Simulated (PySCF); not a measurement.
**Ionising SiAt**

UHF-CCSD(T); Si def2-SVPD, At def2-SVPD with ECP60; scalar-relativistic core potentials (PySCF 2.14). Neutral (UHF): doublet (π ↑), Re = 2.590 Å, ωe = 314 cm⁻¹, De = 2.57 eV.

SiAt⁺ (RHF): singlet (closed shell), Re = 2.443 Å, ωe = 399 cm⁻¹. The energies at the minima are -550.37147 hartree for SiAt and -550.11789 for SiAt⁺.

Question: Work out the adiabatic ionisation energy, without and with harmonic zero-point energies (1 hartree = 27.2114 eV, 1 eV = 8065.5 cm⁻¹), and the change of the bond length.

Answer: At CCSD(T): 0.25358 hartree = 6.900 eV between the minima; the zero-point term (399.0 − 314.0)/2 cm⁻¹ = +0.005 eV makes it 6.906 eV. Re changes by -14.7 pm against the neutral. The electron leaves a π orbital, and the shorter bond of the ion fits an antibonding orbital, or a change in how ionic the bond is.

SiAt⁻ (UHF): triplet (π ↑↑), Re = 2.870 Å, ωe = 192 cm⁻¹. The energies at the minima are -550.37147 hartree for SiAt and -550.42639 for SiAt⁻.

Question: Work out the adiabatic electron affinity, without and with harmonic zero-point energies (1 hartree = 27.2114 eV, 1 eV = 8065.5 cm⁻¹), and the change of the bond length.

Answer: At UHF-CCSD(T): 0.05492 hartree = 1.494 eV between the minima; the zero-point term (314.0 − 192.0)/2 cm⁻¹ = +0.008 eV makes it 1.502 eV. Re changes by +28.0 pm against the neutral. The electron enters a π orbital, and the longer bond of the ion fits an antibonding orbital, or a change in how ionic the bond is.

Correlated steps freeze 9 core orbitals. Correlated levels converge slowly with the basis: in double zeta they bind strong bonds too weakly, by up to about 1 eV, and carry superposition errors of some tenths. Spin–orbit coupling is left out, which matters for elements this heavy, above all for dissociation energies. The CCSD T1 diagnostic is raised in SiAt⁺, a sign that a single reference may not be enough there. States were picked by a PBE0 search and need not be the measured ground states.

Neutral and ion stand on different kinds of reference determinant, which adds to the error of the difference.
